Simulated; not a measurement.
Ga3+, 28 electrons, occupied as [Ne] 3s1 3p6 3d10 4p1 (not the ground configuration).

Calculated with a radial shooting solver on a logarithmic mesh with Libxc functionals: scalar-relativistic Kohn-Sham, PBE, spin-polarised, spherical densities, point nucleus; open shells are filled with parallel spins first.

Energy parts (hartree):
part                       energy
total                 -1935.99300
kinetic                1968.89098
electron-nucleus      -4620.79287
Hartree                 789.84239
exchange-correlation    -73.93350

Orbitals (lengths in bohr, moments of r in powers of bohr; r(max) is where P^2 peaks):
orbital  occ.  eigenvalue (hartree)     <r^2>   r(max)
1s up       1             -377.8518  0.003178  0.03178
1s down     1             -377.8218  0.003178  0.03178
2s up       1             -48.15911   0.05594   0.1823
2s down     1             -48.13433   0.05594   0.1824
2p up       3             -42.16285   0.04454   0.1464
2p down     3             -42.13665   0.04454   0.1464
3s up       1              -7.16030    0.4811   0.5628
3s down     0              -7.09053    0.4828   0.5633
3p up       3              -5.33894    0.5262   0.5642
3p down     3              -5.27275    0.5285   0.5648
3d up       5              -2.36215    0.7010   0.5255
3d down     5              -2.30476    0.7045   0.5256
4p up       1              -1.14163     5.316    1.896
4p down     0              -1.08040     5.226    1.888

The highest occupied level is 4p up at -31.065 eV. The configuration is held as typed, so some empty levels lie below it. Summed over all electrons, <r^2> = 16.37 bohr^2, which gives a Langevin (diamagnetic) susceptibility term of -13 x 10^-6 cm^3/mol.

The calculation behind this needed 0.22 s on one thread (processor not recorded).
